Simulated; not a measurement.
Minus the highest occupied eigenvalue as an estimate of the ionisation energy, Pm20+ to Pm39+. The LB94 potential has the -1/r tail that LDA and GGA lack but no energy functional. All-electron calculation, scalar-relativistic Kohn-Sham, LB94 model potential, spin-polarised, spherical densities, finite nucleus; open shells are filled with parallel spins first (spin-orbit coupling, left out, can overturn this in heavy ions); Fermi nuclear charge, rms radius 4.962 fm. Program: a radial shooting solver on a logarithmic mesh with Libxc functionals.

species,configuration,HOMO,-e(HOMO) (eV),<r> (bohr),"IE, NIST (eV)",kind
Pm20+,[Kr] 4d5,4d up,612.64,0.605,609,theory
Pm21+,[Kr] 4d4,4d up,649.92,0.598,651,theory
Pm22+,[Kr] 4d3,4d up,687.84,0.591,689,theory
Pm23+,[Kr] 4d2,4d up,726.41,0.583,730,theory
Pm24+,[Kr] 4d1,4d up,765.63,0.576,767,theory
Pm25+,[Kr],4p,927.90,0.560,916,theory
Pm26+,[Ar] 3d10 4s2 4p5,4p down,968.86,0.555,956,theory
Pm27+,[Ar] 3d10 4s2 4p4,4p down,1010.4,0.550,998,theory
Pm28+,[Ar] 3d10 4s2 4p3,4p up,1056.0,0.547,1040,theory
Pm29+,[Ar] 3d10 4s2 4p2,4p up,1098.4,0.542,1113,theory
Pm30+,[Ar] 3d10 4s2 4p1,4p up,1141.4,0.537,1158,theory
Pm31+,[Ar] 3d10 4s2,4s,1277.3,0.520,1261,theory
Pm32+,[Ar] 3d10 4s1,4s up,1323.3,0.517,1309,semi-emp.
Pm33+,[Ar] 3d10,3d,2248.4,0.229,2251,theory
Pm34+,[Ar] 3d9,3d down,2344.8,0.227,2344,theory
Pm35+,[Ar] 3d8,3d down,2442.5,0.224,2443,theory
Pm36+,[Ar] 3d7,3d down,2541.5,0.222,2549,theory
Pm37+,[Ar] 3d6,3d down,2641.7,0.220,2652,theory
Pm38+,[Ar] 3d5,3d up,2764.6,0.217,2755,theory
Pm39+,[Ar] 3d4,3d up,2869.1,0.215,2892,theory

Reference values: NIST Atomic Spectra Database (exp. = measured, semi-emp. = semi-empirical, theory = theoretical value adopted there). Open shells are spherical and high-spin; term and fine-structure splittings are not resolved. Spin-orbit splitting is averaged out at the scalar-relativistic level.

Cost: 20 timed runs behind this needed 0.17 to 0.33 s of wall time each (median 0.25 s), on one thread (processor not recorded).
